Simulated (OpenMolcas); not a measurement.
**V3+: ligand-field states by method**

V3+ with 6 ligands (cyanide (C-bound)) in octahedral coordination (Oh) at 2.02 Å. A charge of +0.5 e stands 3.2 Å behind each ligand. Ligand basis ANO-RCC-VDZP.
```
V     0.0000    0.0000    0.0000
C     2.0200    0.0000    0.0000
N     3.1800    0.0000    0.0000
C     0.0000    2.0200    0.0000
N     0.0000    3.1800    0.0000
C    -2.0200    0.0000    0.0000
N    -3.1800    0.0000    0.0000
C     0.0000   -2.0200    0.0000
N     0.0000   -3.1800    0.0000
C     0.0000    0.0000    2.0200
N     0.0000    0.0000    3.1800
C     0.0000    0.0000   -2.0200
N     0.0000    0.0000   -3.1800
```

```yaml
Program: OpenMolcas 26.06
Basis: ANO-RCC-VTZP [6s5p3d2f1g]
Scalar_Hamiltonian: DKH2, point nucleus
Active_space: 2 electrons in 5 orbitals (3d)
State_averaging: 2S+1 = 3 even, 10 roots; 2S+1 = 1 even, 15 roots
Spin-orbit_coupling: state interaction with AMFI integrals over the reference wave functions
```

I. CASSCF
II. SS-CASPT2, IPEA 0.25 Eh, imaginary shift 0.1 Eh (closed shells correlated: 3s 3p and the ligand valence shells)
III. SS-CASPT2, IPEA 0.25 Eh, imaginary shift 0.2 Eh (closed shells correlated: 3s 3p and the ligand valence shells)

Spin-free states (labels of O, the rotations of Oh) in cm-1, each column counted from its own energy of the first state listed:

| State | Degeneracy | I | II | III |
| --- | --- | --- | --- | --- |
| 3T1 | 3 | 0 | 0 | 0 |
| 1T2 | 3 | 11727 | 6340 | 6350 |
| 1E | 2 | 12036 | 6790 | 6790 |
| 1A1 | 1 | 26353 | 17010 | 17030 |
| 3T2 | 3 | 28103 | 32570 | 32570 |
| 3T1 | 3 | 38944 | 40640 | 40640 |
| 1T2 | 3 | 40675 | 40710 | 40710 |
| 1T1 | 3 | 43996 | 43720 | 43720 |
| 3A2 | 1 | 58024 | 66400 | 66390 |
| 1E | 2 | 71553 | 75740 | 75730 |
| 1A1 | 1 | 86411 | 86250 | 86270 |

From I to II, I's first state of the same spin (3T2) moves from 28103 to 32570 cm-1, by about +4500 cm-1.

From I to II, I's first state of another spin (1T2) moves from 11727 to 6340 cm-1, by about -5400 cm-1.

I: A least-squares ligand-field fit to the states below 45000 cm-1, each weighted by its degeneracy and with a free common offset, gives 10Dq = 29493 cm-1, B = 861 cm-1 and C = 2930 cm-1 (C/B = 3.40), with an rms deviation of 178 cm-1. 

χT at 300 K: I 0.95, II 0.95, III 0.95 cm3 K/mol.

Roots that are degenerate in the reference are averaged as groups; the widest CASPT2 spread within a group is 370 cm-1 (the 3-fold group of multiplicity 1 near 40700 cm-1 above the lowest state of its run, II). Shifts and gaps below about the spread of the groups concerned are not significant. Over all roots computed the reference weight is 0.55 to 0.56 in II, 0.55 to 0.56 in III; a low but even weight reflects the number of correlated electrons. An orbital triplet at a regular site is open to Jahn-Teller coupling, which can distort the site and quench the lowest spin-orbit gaps and is left out. The least metal-like active orbital is 84 % on the metal (Löwdin) and no ligand orbital is active, so the numbers are rough. Ligand-to-metal charge-transfer states are missing. With cyanide B can be far above the real value. With no ligand orbital active B as a rule stays too high, so bands that hang on it stand too high and its fall with covalency is understated. No π* orbital is active, which lowers the field, and the bond length is a model value, so 10Dq can be off either way by tens of per cent, and charge-transfer states below the high d-d states are missing. Without dynamic correlation the repulsion within the d shell is too large (B by tens of per cent), so at a given field states of lower spin stand too high (holds for I). With one d shell and no ligand orbital active, 10Dq can be off by a tenth or more (holds for II; III). No measured value stands beside these numbers; the geometry is a model, was not optimised and need not be the one that this ion takes.

Timing: 3 timed runs behind this (inputs of 13 atoms) needed 53 s to 5 min of wall time each, on one thread of Arm Neoverse V2. Launch command: `OMP_NUM_THREADS=1 MOLCAS_MEM=2457 MOLCAS_PROJECT=a pymolcas a.inp > a.log`. The hosts were shared with other jobs.
